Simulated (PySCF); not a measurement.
Cost against result

Saddle point of CH4BFO, closed shell (CH₄BFO ([CH3][O][BH][F]) → CH₂BFO ([F][B]1[CH2][O]1) + H₂; bonds formed: B1–C4, H2–H5; bonds broken: B1–H2, C4–H5), PBE0-D4/def2-TZVP structure:

B1  (0.010, -0.723, -0.072)
H2  (0.522, -0.787, -1.303)
O3  (-1.245, -0.102, -0.086)
C4  (-0.248, 0.793, 0.362)
H5  (0.859, -0.040, -0.758)
F6  (0.439, -1.774, 0.649)
H7  (-0.138, 1.699, -0.232)
H8  (-0.198, 0.934, 1.441)
(Å)

Barriers are electronic and count from the start structure reached by relaxing down the imaginary mode.

Program: PySCF 2.14 with density fitting (its default auxiliary sets; JK sets also for MP2 and CCSD(T)). Basis: as named in each row. Cores are frozen in the correlated methods. B3LYP uses VWN-RPA correlation. Extrapolation: Hartree–Fock as exp(−7.88 √X), correlation as X^−2.97.

Times are rough, for one single point on 4 threads of a shared host (AMD EPYC).

The estimate by CCSD(T) at an estimated basis limit (MP2 extrapolated from triple and quadruple zeta, plus CCSD(T) − MP2 in triple zeta) is 77.16 kcal/mol.

```
   method       basis  time (s)  barrier (kcal/mol)  method less estimate
       HF      STO-3G         2              139.77                 62.61
      MP2  def2-QZVPP         6               75.33                 -1.83
 B3LYP-D4       6-31G         6               88.56                 11.39
  PBE0-D4    def2-SVP         7               69.33                 -7.83
   PBE-D4    def2-SVP         8               63.42                -13.75
    SPW92  def2-TZVPP        11               60.09                -17.07
  PBE0-D4  def2-TZVPP        14               70.42                 -6.74
 B3LYP-D4  def2-TZVPP        14               76.54                 -0.62
 BHLYP-D4  def2-TZVPP        14               83.83                  6.67
   PBE-D4  def2-TZVPP        16               64.88                -12.28
  CCSD(T)    def2-SVP        22               79.03                  1.87
r2SCAN-D4  def2-TZVPP        32               69.68                 -7.48
  wB97M-V  def2-TZVPP       290               75.58                 -1.58
  CCSD(T)  def2-TZVPP       340               77.58                  0.42
```

All methods are single points on the PBE0-D4 structures.

The T1 diagnostic stays at or below 0.015.

Labels in which every atom is bracketed show which atoms are joined, not bond orders.
